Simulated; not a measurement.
## How the barrier moves along a series

1,2-elimination: in every member these bonds form or tighten: H–N; these break or loosen: H–O, N–Si. Only the spectator groups change.

Gas-phase electronic energies, without zero-point energy, by CCSD(T) at an estimated basis limit (MP2 extrapolated from triple and quadruple zeta, plus CCSD(T) − MP2 in triple zeta); the program, def2-TZVPP and QZVPP, frozen cores, on PBE0-D4/def2-TZVP structures. Extrapolation: Hartree–Fock as exp(−7.88 √X), correlation as X^−2.97. All energies, in kJ/mol, count from the reactant; the end structure is reached by relaxing down from the saddle. Brackets give SMILES, or, where every atom is bracketed, only which atoms are joined. Steps whose reference was doubtful or whose search ended elsewhere are left out.

| reactants | products | saddle | end structure | saddle by PBE0-D4/TZ |
| --- | --- | --- | --- | --- |
| SiNH₃Cl₂O ([NH2][Si]([OH])([Cl])[Cl]) | SiCl₂O ([O][Si]([Cl])[Cl]) + NH₃, still joined by a dative N–Si bond | 177.6 | 111.3 | 166.6 |
| SiNH₅O₃ ([NH2][Si]([OH])([OH])[OH]) | SiH₂O₃ ([O][Si]([OH])[OH]) + NH₃, still joined by a dative N–Si bond | ? | 109.7 | 163.0 |
| Si₂NH₇O ([NH2][SiH]([OH])[SiH3]) | Si₂H₄O ([O][SiH][SiH3]) + NH₃, still joined by a dative N–Si bond | 173.4 | 127.7 | 163.5 |
| CH₇NOSi ([CH3][NH][SiH2][OH]) | CH₅N ([CH3][NH2]) + SiH₂O ([O][SiH2]), still joined by a dative N–Si bond | 167.3 | 110.2 | 159.0 |
| CH₇NOSi ([CH3][SiH]([NH2])[OH]) | CH₄OSi ([CH3][SiH][O]) + NH₃, still joined by a dative N–Si bond | 175.0 | 130.3 | 164.1 |

(1) What is the height of the saddle for SiNH₅O₃ ([NH2][Si]([OH])([OH])[OH])? (Judge from chemistry; the value comes from the calculation.)

(2) With the table complete, does the saddle's height follow the energy of the end structure?

(3) How do the PBE0-D4 saddles lie against the coupled-cluster estimate?

No T1 diagnostic of these runs exceeds 0.016.

For scale, one of the runs: CCSD(T)/def2-TZVPP, 244 basis functions, launched by `dft run in.yaml --threads 4 --pin off --events-out ev --progress --plain --max-ram 9574MiB`. The run took 100 s on 4 CPU threads of an Arm Neoverse V1 (shared host), with 4.6 GiB of host memory at its peak.

Results:

(1) By the calculation: 174.6 kJ/mol relative to the reactant, between the members at 173.4 and 175.0.

(2) Hardly: the correlation over these 5 members is only 0.18.

(3) All lower, by 8.3 to 11.7 kJ/mol.
